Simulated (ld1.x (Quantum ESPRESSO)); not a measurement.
# What the settings do to the TM potential of Am (Z = 95)

Base potential:

```
Element                 : Am
Generator               : ld1.x (Quantum ESPRESSO) 7.5
Type                    : norm-conserving Troullier–Martins (Kleinman–Bylander form)
Functional              : LDA (PZ)
Relativity              : fully relativistic
Frozen core             : [Xe] 4f14 5d10
Valence charge          : 17
Reference configuration : 5f7 6s2 6p6 6d0 7s1.75 7p0.25
Partial waves           : 6p (bound): rc 2.35 bohr; 6d (bound, empty): rc 2.35 bohr; 5f (bound): rc 1.00 bohr; 6s (bound): rc 1.45 bohr
Local potential         : the s channel
Core correction         : a·sin(br)/r model core, default radius (core density twice the valence density)
```

Open shells are filled in proportion to 2j + 1 (rel_dist='average').

Occupied shells without a wave of their own: 7p, 7s. They enter only through the test configuration that unscreens the potential, and ld1.x also counts them in the model core charge.

Cutoffs, loose and tight: the cutoffs (Ry, on a coarse ladder) from which the occupation-weighted sum of valence levels, in a spherical-Bessel basis at the reference potential, stays within 10 and 1 mRy of its value at 400 Ry. They do not see the model core or the augmentation charge, which bear on the density cutoff. Test errors are all-electron minus pseudo excitation energies from the reference, over the configurations 5f7 6s2 6p6 6d0 7s2 7p0; 5f7 6s2 6p6 6d0 7s1 7p0; 5f7 6s2 6p6 6d0 7s0 7p0; 5f6 6s2 6p6 6d0 7s2 7p0; 5f6 6s2 6p6 6d1 7s2 7p0; 5f7 6s2 6p6 6d1 7s0 7p0; 5f7 6s2 6p6 6d0 7s0 7p2. A dash means not determined; rows that change the core or the reference have their own tests. The largest error is taken over the tests solved by every variant that gives reliable tests at all: 5f6 6s2 6p6 6d0 7s2 7p0; 5f7 6s2 6p6 6d0 7s0 7p0; 5f7 6s2 6p6 6d0 7s0 7p2; 5f7 6s2 6p6 6d0 7s1 7p0; 5f7 6s2 6p6 6d0 7s2 7p0; 5f7 6s2 6p6 6d1 7s0 7p0.

With those shells counted twice in exchange and correlation these files are broken, and their errors move erratically; no question is asked of them.

Cutoffs are not given where the Bessel-basis levels miss the radial ones by over 6 mRy, ghosts where they miss by over 20 mRy; a channel whose overlap is not positive is not tested.

The default core radius of the base comes out at 0.98 bohr.

| change | outcome | cutoff, loose | cutoff, tight | bound ghosts | largest test error (meV) |
| --- | --- | --- | --- | --- | --- |
| base | generated | – | – | not determined | -731 |
| type RRKJ; local potential all-electron potential smoothed inside 1.15 bohr (lloc = -2) | failed: compute_chi: n is too large | – | – | – | – |
| wave 6d (bound): rc 2.35 bohr becomes 6d (bound): rc 3.44 bohr | generated | – | – | not determined | -731 |
| wave 6s (bound): rc 1.45 bohr becomes 6s (bound): rc 1.32 bohr | generated | – | – | not determined | -757 |
| wave 6p (bound): rc 2.35 bohr becomes 6p (bound): rc 1.66 bohr | failed: run_pseudo: Errors in PS-KS equation | – | – | – | – |
| local potential the p channel | failed: the pseudo-atom did not reach self-consistency | – | – | – | – |
| functional PBE | generated | – | – | not determined | -616 |
| core correction a·sin(br)/r model core inside 0.76 bohr | generated | – | – | not determined | -731 |
| scalar-relativistic | generated | 200 Ry | 230 Ry | none | -752 |
| reference 5f7 6s2 6p6 6d0 7s1.5 7p0.5 | generated | – | – | not determined | -714 over the solved tests; 1 of 7 tests not solved or not reliable |
| all radii but the core radius scaled by about 0.72 (s 1.06, p 1.70, d 1.70, f 0.72 bohr) | failed: run_pseudo: Errors in PS-KS equation | – | – | – | – |

Timing: 11 timed runs behind this (4 unconverged or failed) lasted 0.36 to 5.4 s of wall time each (median 4 s), on one thread (processor not recorded).
